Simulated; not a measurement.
Species: the cobalt ion Co3+. Configuration: [Ar] 3d6 (the NIST ground configuration).

All-electron calculation, non-relativistic Kohn-Sham, PBE, spin-polarised, spherical densities, point nucleus; open shells are filled with parallel spins first. Program: a radial shooting solver on a logarithmic mesh with Libxc functionals.

Energy parts (hartree):
| part | energy |
|---|---|
| total | -1380.29962 |
| kinetic | 1379.32050 |
| electron-nucleus | -3255.72729 |
| Hartree | 554.09875 |
| exchange-correlation | -57.99159 |

Orbitals (lengths in bohr, moments of r in powers of bohr):
orbital	occ.	eigenvalue (hartree)	<1/r>	<r^4>	<r^2>
1s down	1	-277.6236	26.51	0.00004807	0.004342
1s up	1	-277.6232	26.51	0.00004808	0.004342
2s up	1	-33.91110	5.702	0.01086	0.07905
2s down	1	-33.82466	5.712	0.01078	0.07878
2p up	3	-29.62272	5.658	0.008014	0.06292
2p down	3	-29.55860	5.667	0.007934	0.06264
3s up	1	-5.14516	1.820	0.7729	0.6938
3s down	1	-4.96689	1.810	0.7906	0.7001
3p up	3	-3.85841	1.701	1.006	0.7645
3p down	3	-3.68287	1.688	1.045	0.7763
3d up	5	-1.73501	1.400	2.620	1.079
3d down	1	-1.56824	1.369	3.128	1.161
4s up	0	-1.19924	0.6019	43.52	5.409
4s down	0	-1.14182	0.5865	47.45	5.640
4p up	0	-0.92581	0.5243	74.54	7.034
4p down	0	-0.87791	0.5093	83.11	7.408

The highest occupied level is 3d down at -42.674 eV. The density falls to 0.001 e/bohr^3 at r = 2.69 bohr. The electron density at the nucleus is 1.337e+04 e/bohr^3. Virial ratio -V/T = 2.00071. Spin moment in Bohr magnetons: 4. For comparison, the ionisation energy in NIST's Atomic Spectra Database is 51.3 eV (semi-empirical). In exact Kohn-Sham theory the highest level is minus the ionisation energy, but local and semilocal functionals leave it too shallow, through self-interaction and a potential that decays too fast; potentials with the right tail come closer. Summed over all electrons, <r^2> = 13.11 bohr^2, which gives a Langevin (diamagnetic) susceptibility term of -10.4 x 10^-6 cm^3/mol.

Run time: the run behind this took 0.12 s of wall time on one thread (processor not recorded).
